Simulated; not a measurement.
Nudged elastic band run: C2H4AlClO2

input.yaml

```yaml
crystal:
  periodic: [false, false, false]
  atoms:
    - { symbol: O, position_ang: [-0.204832, 1.856628, 1.404741] }
    - { symbol: C, position_ang: [0.506697, 0.884398, 1.254039] }
    - { symbol: C, position_ang: [-0.00412, -0.484406, 0.954985] }
    - { symbol: Al, position_ang: [-0.48515, -0.465212, -0.942437] }
    - { symbol: O, position_ang: [0.697999, 0.035568, -2.048507] }
    - { symbol: Cl, position_ang: [-2.39381, -1.050364, -1.595792] }
    - { symbol: H, position_ang: [1.613859, 0.983875, 1.291002] }
    - { symbol: H, position_ang: [-0.92661, -0.677138, 1.513292] }
    - { symbol: H, position_ang: [0.741737, -1.258182, 1.163954] }
    - { symbol: H, position_ang: [0.53723, 0.123633, -2.992278] }
basis:
  gaussian: { orbitals: "6-31G*" }
hamiltonian:
  xc: r2scanh
neb:
  order_check: false
  images: 7
  f_tol: 0.05
  max_iterations: 45
  final_atoms:
    - { symbol: O, position_ang: [-0.87166013, 0.49036392, 2.04893833] }
    - { symbol: C, position_ang: [0.37503911, 0.40940231, 1.56461472] }
    - { symbol: C, position_ang: [0.77080606, 0.10059493, 0.30877997] }
    - { symbol: Al, position_ang: [-0.34135268, -0.32015725, -1.1770065] }
    - { symbol: O, position_ang: [0.12226098, -0.70994121, -2.76305612] }
    - { symbol: Cl, position_ang: [-2.43347673, -0.30777263, -0.83412369] }
    - { symbol: H, position_ang: [1.08183152, 0.63853522, 2.36126198] }
    - { symbol: H, position_ang: [-1.51579716, 0.28690894, 1.34624086] }
    - { symbol: H, position_ang: [1.85366778, 0.10782775, 0.18668521] }
    - { symbol: H, position_ang: [1.04168126, -0.74696199, -3.03933576] }
  initial_path:
    images:
      - { positions_ang: [[-0.204832, 1.856628, 1.404741], [0.506697, 0.884398, 1.254039], [-0.00412, -0.484406, 0.954985], [-0.48515, -0.465212, -0.942437], [0.697999, 0.035568, -2.048507], [-2.39381, -1.050364, -1.595792], [1.613859, 0.983875, 1.291002], [-0.92661, -0.677138, 1.513292], [0.741737, -1.258182, 1.163954], [0.53723, 0.123633, -2.992278]] }
      - { positions_ang: [[-0.35319988, 1.67419631, 1.50003023], [0.43622994, 0.84601106, 1.29250117], [0.06993683, -0.51659862, 0.90419303], [-0.4677864, -0.49020488, -0.97290329], [0.66046028, -0.2126658, -2.17337268], [-2.4519984, -0.80301692, -1.52383227], [1.49791829, 1.07119112, 1.35896932], [-0.84464179, -0.53096398, 1.50801242], [0.90551615, -1.16389971, 1.04837989], [0.63056498, 0.07475141, -2.93897882]] }
      - { positions_ang: [[-0.50156776, 1.49176463, 1.59531947], [0.36576288, 0.80762411, 1.33096334], [0.14399366, -0.54879124, 0.85340107], [-0.45042281, -0.51519775, -1.00336959], [0.62292157, -0.4608996, -2.29823835], [-2.51018681, -0.55566983, -1.45187255], [1.38197758, 1.15850724, 1.42693664], [-0.76267358, -0.38478995, 1.50273283], [1.06929531, -1.06961742, 0.93280578], [0.72389995, 0.02586981, -2.88567964]] }
      - { positions_ang: [[-0.64993563, 1.30933294, 1.6906087], [0.29529582, 0.76923717, 1.36942551], [0.2180505, -0.58098385, 0.8026091], [-0.43305921, -0.54019063, -1.03383588], [0.58538285, -0.70913341, -2.42310403], [-2.56837521, -0.30832275, -1.37991282], [1.26603687, 1.24582337, 1.49490396], [-0.68070537, -0.23861593, 1.49745325], [1.23307446, -0.97533513, 0.81723167], [0.81723493, -0.02301178, -2.83238047]] }
      - { positions_ang: [[-0.79830351, 1.12690126, 1.78589794], [0.22482876, 0.73085023, 1.40788768], [0.29210733, -0.61317647, 0.75181714], [-0.41569562, -0.56518351, -1.06430218], [0.54784413, -0.95736721, -2.54796971], [-2.62656362, -0.06097566, -1.3079531], [1.15009615, 1.33313949, 1.56287128], [-0.59873715, -0.09244191, 1.49217366], [1.39685362, -0.88105284, 0.70165757], [0.91056991, -0.07189338, -2.77908129]] }
      - { positions_ang: [[-0.81664266, 0.96776693, 1.85165803], [0.26238135, 0.65048825, 1.44706944], [0.41178201, -0.43473362, 0.64105785], [-0.39710988, -0.50392694, -1.09247826], [0.44144834, -0.89551071, -2.60174131], [-2.57829189, -0.12267491, -1.18949574], [1.13302999, 1.15948842, 1.76246895], [-0.82800216, 0.0023958, 1.45569046], [1.51105716, -0.63383269, 0.57291448], [0.94334775, -0.24066053, -2.84414491]] }
      - { positions_ang: [[-0.83498182, 0.80863259, 1.91741813], [0.29993393, 0.57012627, 1.4862512], [0.53145669, -0.25629077, 0.53029856], [-0.37852415, -0.44267038, -1.12065434], [0.33505255, -0.83365421, -2.65551291], [-2.53002017, -0.18437415, -1.07103839], [1.11596384, 0.98583735, 1.96206663], [-1.05726716, 0.09723352, 1.41920726], [1.6252607, -0.38661254, 0.44417139], [0.97612559, -0.40942768, -2.90920853]] }
      - { positions_ang: [[-0.85332097, 0.64949826, 1.98317823], [0.33748652, 0.48976429, 1.52543296], [0.65113138, -0.07784792, 0.41953927], [-0.35993841, -0.38141381, -1.14883042], [0.22865677, -0.77179771, -2.70928451], [-2.48174845, -0.24607339, -0.95258104], [1.09889768, 0.81218629, 2.16166431], [-1.28653216, 0.19207123, 1.38272406], [1.73946424, -0.1393924, 0.3154283], [1.00890342, -0.57819484, -2.97427214]] }
      - { positions_ang: [[-0.87166013, 0.49036392, 2.04893833], [0.37503911, 0.40940231, 1.56461472], [0.77080606, 0.10059493, 0.30877997], [-0.34135268, -0.32015725, -1.1770065], [0.12226098, -0.70994121, -2.76305612], [-2.43347673, -0.30777263, -0.83412369], [1.08183152, 0.63853522, 2.36126198], [-1.51579716, 0.28690894, 1.34624086], [1.85366778, 0.10782775, 0.18668521], [1.04168126, -0.74696199, -3.03933576]] }
```

Run as:

```bash
$ dft run input.yaml --threads 2 --pin off --max-ram 3072MiB --backend cpu --events-out ev --progress --plain --runs-dir out
```

Output, in part (warnings, iteration lines, the closing report on the highest movable image, with atoms numbered from 0):

```
NEB end point (image 0): max|allowed force component| = 1.386e-2 eV/Å (the criterion of neb.relax_end_points is 1.000e-2)
NEB end point (image 8): max|allowed force component| = 7.584e-3 eV/Å (the criterion of neb.relax_end_points is 1.000e-2)
NEB iter   1: max|band force component| = 1.585e1 eV/Å  barrier→ = 5.0197 eV  barrier← = 4.5948 eV  Δτ_max = 0.2000 Å  (247 SCF iters)
NEB iter   2: max|band force component| = 4.523e0 eV/Å  barrier→ = 3.4386 eV  barrier← = 3.0138 eV  Δτ_max = 0.2000 Å  (229 SCF iters)
NEB iter   3: max|band force component| = 2.988e0 eV/Å  barrier→ = 2.8414 eV  barrier← = 2.4166 eV  Δτ_max = 0.2000 Å  (233 SCF iters)
NEB iter   4: max|band force component| = 2.415e0 eV/Å  barrier→ = 2.0848 eV  barrier← = 1.6600 eV  Δτ_max = 0.1992 Å  (224 SCF iters)
NEB iter   5: max|band force component| = 1.809e0 eV/Å  barrier→ = 2.1406 eV  barrier← = 1.7158 eV  Δτ_max = 0.1999 Å  (203 SCF iters)
NEB iter   6: max|band force component| = 5.993e-1 eV/Å  barrier→ = 2.1444 eV  barrier← = 1.7196 eV  Δτ_max = 0.2000 Å  (211 SCF iters)
NEB iter   7: max|band force component| = 1.350e0 eV/Å  barrier→ = 2.1899 eV  barrier← = 1.7651 eV  CI = image 5  Δτ_max = 0.1991 Å  (218 SCF iters)
NEB iter   8: max|band force component| = 1.955e0 eV/Å  barrier→ = 2.4468 eV  barrier← = 2.0220 eV  CI = image 5  Δτ_max = 0.1993 Å  (210 SCF iters)
NEB iter   9: max|band force component| = 1.133e0 eV/Å  barrier→ = 2.5938 eV  barrier← = 2.1689 eV  CI = image 5  Δτ_max = 0.1983 Å  (210 SCF iters)
NEB iter  10: max|band force component| = 9.114e-1 eV/Å  barrier→ = 2.5720 eV  barrier← = 2.1472 eV  CI = image 5  Δτ_max = 0.2000 Å  (208 SCF iters)
NEB iter  11: max|band force component| = 1.949e0 eV/Å  barrier→ = 2.5636 eV  barrier← = 2.1388 eV  CI = image 5  Δτ_max = 0.0990 Å  (215 SCF iters)
NEB iter  12: max|band force component| = 6.606e-1 eV/Å  barrier→ = 2.5402 eV  barrier← = 2.1154 eV  CI = image 5  Δτ_max = 0.1930 Å  (211 SCF iters)
NEB iter  13: max|band force component| = 3.140e-1 eV/Å  barrier→ = 2.5271 eV  barrier← = 2.1023 eV  CI = image 5  Δτ_max = 0.1569 Å  (209 SCF iters)
NEB iter  14: max|band force component| = 1.218e-1 eV/Å  barrier→ = 2.5205 eV  barrier← = 2.0957 eV  CI = image 5  Δτ_max = 0.1503 Å  (199 SCF iters)
NEB iter  15: max|band force component| = 1.660e-1 eV/Å  barrier→ = 2.5175 eV  barrier← = 2.0927 eV  CI = image 5  Δτ_max = 0.0756 Å  (208 SCF iters)
NEB iter  16: max|band force component| = 2.475e-1 eV/Å  barrier→ = 2.5166 eV  barrier← = 2.0917 eV  CI = image 5  Δτ_max = 0.0378 Å  (208 SCF iters)
NEB iter  17: max|band force component| = 2.876e-1 eV/Å  barrier→ = 2.5161 eV  barrier← = 2.0913 eV  CI = image 5  Δτ_max = 0.0189 Å  (209 SCF iters)
NEB iter  18: max|band force component| = 2.791e-1 eV/Å  barrier→ = 2.5160 eV  barrier← = 2.0912 eV  CI = image 5  Δτ_max = 0.0189 Å  (193 SCF iters)
NEB iter  19: max|band force component| = 1.491e-1 eV/Å  barrier→ = 2.5158 eV  barrier← = 2.0910 eV  CI = image 5  Δτ_max = 0.0192 Å  (200 SCF iters)
NEB iter  20: max|band force component| = 8.741e-2 eV/Å  barrier→ = 2.5157 eV  barrier← = 2.0909 eV  CI = image 5  Δτ_max = 0.0189 Å  (194 SCF iters)
NEB iter  21: max|band force component| = 3.687e-2 eV/Å  barrier→ = 2.5157 eV  barrier← = 2.0908 eV  CI = image 5  Δτ_max = 0.0000 Å  (384 SCF iters)
Total energy: -25347.36062510 eV, -931.4983219144 hartree
Atom 0 at    -0.868687     0.259221     2.054341 Å, force    -0.000256     0.002166     0.007697 eV/Å
Atom 1 at     0.188722     0.745049     1.531207 Å, force     0.000388    -0.000742    -0.001568 eV/Å
Atom 2 at     0.637420    -0.037378     0.453799 Å, force     0.000104    -0.000524    -0.001933 eV/Å
Atom 3 at    -0.422033    -0.148220    -1.134338 Å, force    -0.002334    -0.001016     0.003708 eV/Å
Atom 4 at     0.118764    -0.962204    -2.524179 Å, force    -0.003477     0.001875    -0.005577 eV/Å
Atom 5 at    -2.346472     0.668742    -1.219631 Å, force     0.001793    -0.000543    -0.000033 eV/Å
Atom 6 at     0.614264     1.664718     1.941815 Å, force    -0.001418     0.001027     0.000553 eV/Å
Atom 7 at    -0.521393    -0.663317     1.188755 Å, force     0.001540     0.000567    -0.006935 eV/Å
Atom 8 at     1.707272    -0.182609     0.279914 Å, force    -0.000127    -0.000957     0.001485 eV/Å
Atom 9 at     0.975141    -1.395203    -2.568684 Å, force     0.003788    -0.001852     0.002602 eV/Å
Dipole moment:     0.898725    -0.030458     0.136770 e Å
```

The run converged. Beside the main top the profile has a ripple of under 15 meV (maxima at images 3, 5), which may be a very shallow well or noise. Neighbouring images differ by up to 2.4 eV, so the band resolves the path poorly. A vibrational analysis at the climbing image gives one clearly imaginary mode, 1889i cm⁻¹: a first-order saddle point. The orbitals stay closed-shell, which can raise the energy where a bond breaks towards radicals; this wasn't checked here.

Final band (atoms are numbered from 1 in the order of the input):

```json
{"image": "0", "path coordinate (Å)": "0.00", "energy (eV)": "0.00", "C3–H8 (Å)": "1.10", "O1–H8 (Å)": "2.64"}
{"image": "1", "path coordinate (Å)": "1.23", "energy (eV)": "0.01", "C3–H8 (Å)": "1.10", "O1–H8 (Å)": "2.62"}
{"image": "2", "path coordinate (Å)": "2.46", "energy (eV)": "0.04", "C3–H8 (Å)": "1.10", "O1–H8 (Å)": "2.60"}
{"image": "3", "path coordinate (Å)": "3.69", "energy (eV)": "0.12", "C3–H8 (Å)": "1.10", "O1–H8 (Å)": "2.59"}
{"image": "4", "path coordinate (Å)": "4.93", "energy (eV)": "0.12", "C3–H8 (Å)": "1.10", "O1–H8 (Å)": "2.58"}
{"image": "5", "path coordinate (Å)": "6.16", "energy (eV)": "2.52", "C3–H8 (Å)": "1.51", "O1–H8 (Å)": "1.31"}
{"image": "6", "path coordinate (Å)": "7.09", "energy (eV)": "0.88", "C3–H8 (Å)": "2.27", "O1–H8 (Å)": "0.97"}
{"image": "7", "path coordinate (Å)": "8.02", "energy (eV)": "0.50", "C3–H8 (Å)": "2.50", "O1–H8 (Å)": "0.97"}
{"image": "8", "path coordinate (Å)": "8.96", "energy (eV)": "0.42", "C3–H8 (Å)": "2.52", "O1–H8 (Å)": "0.97"}
```

Run time: 7.9 min on 2 threads of Intel(R) Xeon(R) Platinum 8488C (Sapphire Rapids), with other jobs on the host, peak memory 0.3 GiB.
